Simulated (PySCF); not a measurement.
C5H5, charge +1, singlet, at a GFN2-xTB geometry (a state made from the parent by changing its charge), with bond 9-4 at 1.4 times its length; PySCF with CASSCF(4,3)/STO-3G.

Here is a job for PySCF.
```python
from pyscf import gto, scf, mcscf
import numpy

mol = gto.M(
    atom='''
C     0.08087851   -1.12848662   -0.30409901
C    -1.10880451   -0.49543523    0.19679967
C    -0.81127967    0.79861241    0.43286160
C     0.68181846    1.00774173    0.05390580
C     1.15707435   -0.17806714   -0.37829176
H     0.15565486   -2.17183051   -0.58525418
H    -2.05020830   -0.99321990    0.34469441
H    -1.43920340    1.58806804    0.81051921
H     1.38658773    2.33482176    0.18063419
H     2.15040886   -0.40486459   -0.72144332
''',
    basis='sto-3g',
    charge=1,
    verbose=4,
)

mf = scf.RHF(mol)
mf.kernel()
mc = mcscf.CASSCF(mf, 3, 4)
mc.fix_spin_(ss=0.0)
mc.kernel()
occ = numpy.linalg.eigvalsh(mc.fcisolver.make_rdm1(mc.ci, mc.ncas, mc.nelecas))[::-1]
ss = mc.fcisolver.spin_square(mc.ci, mc.ncas, mc.nelecas)[0]
print('natural occupations', occ.round(4), ' <S^2>', round(ss, 4))
```

Problem. Predict the main parts of the log of this PySCF run.

Solution. 
```
PySCF version 2.14.0

[INPUT] verbose = 4
[INPUT] num. atoms = 10
[INPUT] num. electrons = 34
[INPUT] charge = 1
[INPUT] spin (= nelec alpha-beta = 2S) = 0
[INPUT] symmetry False subgroup None
[INPUT] Mole.unit = angstrom
[INPUT] Symbol           X                Y                Z      unit          X                Y                Z       unit  Magmom
[...]
nuclear repulsion = 146.807100735003
number of shells = 20
number of NR pGTOs = 90
number of NR cGTOs = 30
basis = sto-3g
ecp = {}

******** <class 'pyscf.scf.hf.RHF'> ********
method = RHF
initial guess = minao
damping factor = 0
level_shift factor = 0
DIIS = <class 'pyscf.scf.diis.CDIIS'>
diis_start_cycle = 1
diis_space = 8
diis_damp = 0
SCF conv_tol = 1e-09
SCF conv_tol_grad = None
SCF max_cycles = 50
direct_scf = True
direct_scf_tol = 1e-13
Set gradient conv threshold to 3.16228e-05
Initial guess from minao.
init E= -190.954379281424
[...]
cycle= 1 E= -189.445784528653  delta_E= 1.51  |g|= 0.404  |ddm|= 4.18
[...]
cycle= 2 E= -189.510263600929  delta_E= -0.0645  |g|= 0.107  |ddm|= 0.711
[...]
cycle= 3 E= -189.514678854381  delta_E= -0.00442  |g|= 0.0405  |ddm|= 0.183
[...]
cycle= 4 E= -189.515276758021  delta_E= -0.000598  |g|= 0.0128  |ddm|= 0.0697
[...]
cycle= 5 E= -189.515343503862  delta_E= -6.67e-05  |g|= 0.00361  |ddm|= 0.0201
[...]
cycle= 6 E= -189.51535444057  delta_E= -1.09e-05  |g|= 0.00168  |ddm|= 0.00738
[...]
cycle= 7 E= -189.51535724182  delta_E= -2.8e-06  |g|= 0.000389  |ddm|= 0.00528
[...]
cycle= 8 E= -189.515357484857  delta_E= -2.43e-07  |g|= 0.000257  |ddm|= 0.00135
[...]
cycle= 9 E= -189.515357599309  delta_E= -1.14e-07  |g|= 0.000159  |ddm|= 0.000955
[...]
cycle= 10 E= -189.515357692004  delta_E= -9.27e-08  |g|= 0.000109  |ddm|= 0.00117
[...]
cycle= 11 E= -189.515357745951  delta_E= -5.39e-08  |g|= 3.67e-05  |ddm|= 0.0014
[...]
cycle= 12 E= -189.515357749747  delta_E= -3.8e-09  |g|= 1.38e-05  |ddm|= 0.00035
[...]
cycle= 13 E= -189.515357750057  delta_E= -3.09e-10  |g|= 2.05e-06  |ddm|= 0.000119
[...]
Extra cycle  E= -189.515357750059  delta_E= -2.16e-12  |g|= 8.93e-07  |ddm|= 3.91e-06
converged SCF energy = -189.515357750059

******** <class 'pyscf.mcscf.mc1step.CASSCF'> ********
CAS (2e+2e, 3o), ncore = 15, nvir = 12
max_cycle_macro = 50
max_cycle_micro = 4
conv_tol = 1e-07
conv_tol_grad = None
orbital rotation max_stepsize = 0.02
orbital rotation threshold for CI restart = 0.01
augmented hessian ah_max_cycle = 30
augmented hessian ah_conv_tol = 1e-12
augmented hessian ah_linear dependence = 1e-14
augmented hessian ah_level shift = 1e-08
augmented hessian ah_start_tol = 2.5
augmented hessian ah_start_cycle = 3
augmented hessian ah_grad_trust_region = 3
kf_trust_region = 3
kf_interval = 4
ci_response_space = 4
ci_grad_trust_region = 3
with_dep4 0
natorb = False
canonicalization = True
sorting_mo_energy = False
ao2mo_level = 2
internal_rotation = False
******** <class 'pyscf.fci.addons.SpinPenaltyFCISolver'> ********
max. cycles = 50
conv_tol = 1e-08
davidson only = True
linear dependence = 1e-12
level shift = 0.001
max iter space = 12
nroots = 1
pspace_size = 400
spin = None
CASCI E = -189.519764874562  S^2 = 0.0000000
Set conv_tol_grad to 0.000316228
macro iter   1 ( 21 JK    4 micro), CASSCF E = -189.524923373045  dE = -5.15849848e-03  S^2 = 0.0000000
               |grad[o]|=0.0173  |grad[c]|=0.00562  |ddm|=0.0707  |maxRot[o]|=0.287
macro iter   2 ( 21 JK    4 micro), CASSCF E = -189.526522544881  dE = -1.59917184e-03  S^2 = 0.0000000
               |grad[o]|=0.0166  |grad[c]|=0.0405  |ddm|=0.0105  |maxRot[o]|=0.263
macro iter   3 ( 21 JK    4 micro), CASSCF E = -189.526959205880  dE = -4.36661000e-04  S^2 = 0.0000000
               |grad[o]|=0.0113  |grad[c]|=0.00698  |ddm|=0.00588  |maxRot[o]|=0.0799
macro iter   4 ( 21 JK    4 micro), CASSCF E = -189.527132509763  dE = -1.73303882e-04  S^2 = 0.0000000
               |grad[o]|=0.00792  |grad[c]|=0.00339  |ddm|=0.0056  |maxRot[o]|=0.0482
macro iter   5 ( 21 JK    4 micro), CASSCF E = -189.527188728829  dE = -5.62190666e-05  S^2 = 0.0000000
               |grad[o]|=0.00588  |grad[c]|=0.00353  |ddm|=0.00285  |maxRot[o]|=0.0352
macro iter   6 ( 21 JK    4 micro), CASSCF E = -189.527249947701  dE = -6.12188721e-05  S^2 = 0.0000000
               |grad[o]|=0.00421  |grad[c]|=0.00387  |ddm|=0.00205  |maxRot[o]|=0.0266
macro iter   7 ( 21 JK    4 micro), CASSCF E = -189.527288254154  dE = -3.83064527e-05  S^2 = 0.0000000
               |grad[o]|=0.00342  |grad[c]|=0.00371  |ddm|=0.00208  |maxRot[o]|=0.0255
macro iter   8 ( 21 JK    4 micro), CASSCF E = -189.527318040593  dE = -2.97864393e-05  S^2 = 0.0000000
               |grad[o]|=0.00315  |grad[c]|=0.00358  |ddm|=0.00161  |maxRot[o]|=0.0128
macro iter   9 ( 21 JK    4 micro), CASSCF E = -189.527348125480  dE = -3.00848871e-05  S^2 = 0.0000000
               |grad[o]|=0.003  |grad[c]|=0.00372  |ddm|=0.00164  |maxRot[o]|=0.0132
macro iter  10 ( 21 JK    4 micro), CASSCF E = -189.527369955436  dE = -2.18299551e-05  S^2 = 0.0000000
               |grad[o]|=0.003  |grad[c]|=0.00375  |ddm|=0.0014  |maxRot[o]|=0.0111
macro iter  11 ( 21 JK    4 micro), CASSCF E = -189.527385349548  dE = -1.53941124e-05  S^2 = 0.0000000
               |grad[o]|=0.00302  |grad[c]|=0.00375  |ddm|=0.00123  |maxRot[o]|=0.00951
macro iter  12 ( 21 JK    4 micro), CASSCF E = -189.527396993218  dE = -1.16436703e-05  S^2 = 0.0000000
               |grad[o]|=0.00302  |grad[c]|=0.00375  |ddm|=0.00112  |maxRot[o]|=0.00808
macro iter  13 ( 21 JK    4 micro), CASSCF E = -189.527405654898  dE = -8.66167949e-06  S^2 = 0.0000000
               |grad[o]|=0.003  |grad[c]|=0.00376  |ddm|=0.00102  |maxRot[o]|=0.00672
macro iter  14 ( 21 JK    4 micro), CASSCF E = -189.527411663979  dE = -6.00908120e-06  S^2 = 0.0000000
               |grad[o]|=0.00298  |grad[c]|=0.00374  |ddm|=0.000889  |maxRot[o]|=0.00539
macro iter  15 ( 21 JK    4 micro), CASSCF E = -189.527416258018  dE = -4.59403915e-06  S^2 = 0.0000000
[...]
               |grad[o]|=0.00293  |grad[c]|=0.00382  |ddm|=0.000924  |maxRot[o]|=0.0014
macro iter  22 ( 21 JK    4 micro), CASSCF E = -189.527431016286  dE = -8.71843014e-07  S^2 = 0.0000000
               |grad[o]|=0.00292  |grad[c]|=0.00382  |ddm|=0.000916  |maxRot[o]|=0.00114
macro iter  23 ( 21 JK    4 micro), CASSCF E = -189.527431571604  dE = -5.55317200e-07  S^2 = 0.0000000
               |grad[o]|=0.00292  |grad[c]|=0.00382  |ddm|=0.000923  |maxRot[o]|=0.00098
macro iter  24 ( 21 JK    4 micro), CASSCF E = -189.527432236326  dE = -6.64722705e-07  S^2 = 0.0000000
               |grad[o]|=0.00292  |grad[c]|=0.00382  |ddm|=0.000914  |maxRot[o]|=0.000804
macro iter  25 ( 21 JK    4 micro), CASSCF E = -189.527432645150  dE = -4.08824150e-07  S^2 = 0.0000000
               |grad[o]|=0.00292  |grad[c]|=0.00382  |ddm|=0.000919  |maxRot[o]|=0.00071
macro iter  26 ( 21 JK    4 micro), CASSCF E = -189.527433149493  dE = -5.04342353e-07  S^2 = 0.0000000
               |grad[o]|=0.00292  |grad[c]|=0.00382  |ddm|=0.000916  |maxRot[o]|=0.000572
macro iter  27 ( 21 JK    4 micro), CASSCF E = -189.527433396797  dE = -2.47304598e-07  S^2 = 0.0000000
               |grad[o]|=0.00292  |grad[c]|=0.00382  |ddm|=0.000922  |maxRot[o]|=0.000779
macro iter  28 ( 21 JK    4 micro), CASSCF E = -189.527433799997  dE = -4.03199664e-07  S^2 = 0.0000000
               |grad[o]|=0.00292  |grad[c]|=0.00382  |ddm|=0.00092  |maxRot[o]|=0.000889
macro iter  29 ( 21 JK    4 micro), CASSCF E = -189.527433873415  dE = -7.34177661e-08  S^2 = 0.0000000
               |grad[o]|=0.00292  |grad[c]|=0.00382  |ddm|=0.000927  |maxRot[o]|=0.00129
macro iter  30 ( 21 JK    4 micro), CASSCF E = -189.527516519013  dE = -8.26455979e-05  S^2 = 0.0000000
               |grad[o]|=0.00292  |grad[c]|=0.000755  |ddm|=0.000381  |maxRot[o]|=0.048
macro iter  31 ( 21 JK    4 micro), CASSCF E = -189.527518433190  dE = -1.91417718e-06  S^2 = 0.0000000
               |grad[o]|=0.00268  |grad[c]|=0.00168  |ddm|=0.000723  |maxRot[o]|=0.0058
macro iter  32 ( 21 JK    4 micro), CASSCF E = -189.527520831240  dE = -2.39805041e-06  S^2 = 0.0000000
               |grad[o]|=0.00231  |grad[c]|=0.00264  |ddm|=0.000816  |maxRot[o]|=0.00539
macro iter  33 ( 21 JK    4 micro), CASSCF E = -189.527521410951  dE = -5.79710900e-07  S^2 = 0.0000000
               |grad[o]|=0.00218  |grad[c]|=0.0033  |ddm|=0.000849  |maxRot[o]|=0.00353
macro iter  34 ( 21 JK    4 micro), CASSCF E = -189.527523689308  dE = -2.27835696e-06  S^2 = 0.0000000
               |grad[o]|=0.00219  |grad[c]|=0.00377  |ddm|=0.000785  |maxRot[o]|=0.00496
macro iter  35 ( 21 JK    4 micro), CASSCF E = -189.527523819529  dE = -1.30220826e-07  S^2 = 0.0000000
               |grad[o]|=0.00233  |grad[c]|=0.00398  |ddm|=0.000818  |maxRot[o]|=0.00446
macro iter  36 ( 21 JK    4 micro), CASSCF E = -189.527524963815  dE = -1.14428562e-06  S^2 = 0.0000000
               |grad[o]|=0.00246  |grad[c]|=0.00413  |ddm|=0.000811  |maxRot[o]|=0.00376
macro iter  37 ( 21 JK    4 micro), CASSCF E = -189.527524574891  dE =  3.88923610e-07  S^2 = 0.0000000
               |grad[o]|=0.00261  |grad[c]|=0.00417  |ddm|=0.00085  |maxRot[o]|=0.00365
macro iter  38 ( 21 JK    4 micro), CASSCF E = -189.527611133911  dE = -8.65590200e-05  S^2 = 0.0000000
               |grad[o]|=0.0027  |grad[c]|=0.000698  |ddm|=0.000374  |maxRot[o]|=0.0475
macro iter  39 ( 21 JK    4 micro), CASSCF E = -189.527612796667  dE = -1.66275595e-06  S^2 = 0.0000000
               |grad[o]|=0.00245  |grad[c]|=0.00175  |ddm|=0.000692  |maxRot[o]|=0.0054
macro iter  40 ( 21 JK    4 micro), CASSCF E = -189.527614711350  dE = -1.91468300e-06  S^2 = 0.0000000
               |grad[o]|=0.00211  |grad[c]|=0.00289  |ddm|=0.000742  |maxRot[o]|=0.00405
macro iter  41 ( 21 JK    4 micro), CASSCF E = -189.527616511527  dE = -1.80017753e-06  S^2 = 0.0000000
               |grad[o]|=0.00202  |grad[c]|=0.00375  |ddm|=0.000738  |maxRot[o]|=0.00282
macro iter  42 ( 21 JK    4 micro), CASSCF E = -189.527618628785  dE = -2.11725788e-06  S^2 = 0.0000000
               |grad[o]|=0.00209  |grad[c]|=0.00427  |ddm|=0.000678  |maxRot[o]|=0.00332
macro iter  43 ( 21 JK    4 micro), CASSCF E = -189.527619848788  dE = -1.22000299e-06  S^2 = 0.0000000
               |grad[o]|=0.00227  |grad[c]|=0.00456  |ddm|=0.000691  |maxRot[o]|=0.0016
macro iter  44 ( 21 JK    4 micro), CASSCF E = -189.527620374709  dE = -5.25921166e-07  S^2 = 0.0000000
               |grad[o]|=0.00245  |grad[c]|=0.00471  |ddm|=0.000713  |maxRot[o]|=0.00147
macro iter  45 ( 21 JK    4 micro), CASSCF E = -189.527620508297  dE = -1.33588060e-07  S^2 = 0.0000000
               |grad[o]|=0.00261  |grad[c]|=0.00478  |ddm|=0.000735  |maxRot[o]|=0.0012
macro iter  46 ( 21 JK    4 micro), CASSCF E = -189.527620098029  dE =  4.10268797e-07  S^2 = 0.0000000
               |grad[o]|=0.00272  |grad[c]|=0.00482  |ddm|=0.000772  |maxRot[o]|=0.001
macro iter  47 ( 21 JK    4 micro), CASSCF E = -189.527708890795  dE = -8.87927661e-05  S^2 = 0.0000000
               |grad[o]|=0.00279  |grad[c]|=0.000662  |ddm|=0.000413  |maxRot[o]|=0.0477
macro iter  48 ( 21 JK    4 micro), CASSCF E = -189.527710719643  dE = -1.82884776e-06  S^2 = 0.0000000
               |grad[o]|=0.00247  |grad[c]|=0.00192  |ddm|=0.000677  |maxRot[o]|=0.00553
macro iter  49 ( 21 JK    4 micro), CASSCF E = -189.527712895439  dE = -2.17579694e-06  S^2 = 0.0000000
               |grad[o]|=0.0021  |grad[c]|=0.00329  |ddm|=0.00066  |maxRot[o]|=0.00408
macro iter  50 ( 21 JK    4 micro), CASSCF E = -189.527715823239  dE = -2.92779936e-06  S^2 = 0.0000000
               |grad[o]|=0.00201  |grad[c]|=0.00434  |ddm|=0.00057  |maxRot[o]|=0.00424
1-step CASSCF not converged,  50 macro (1050 JK 200 micro) steps
CASSCF canonicalization
Density matrix diagonal elements [1.99845437 1.93970656 0.06183907]
CASSCF energy = -189.527715823239
CASCI E = -189.527715823239  E(CI) = -5.03062755834512  S^2 = 0.0000000
natural occupations [1.9985 1.9407 0.0609]  <S^2> 0.0
```

The run did not converge; its last values are not results.
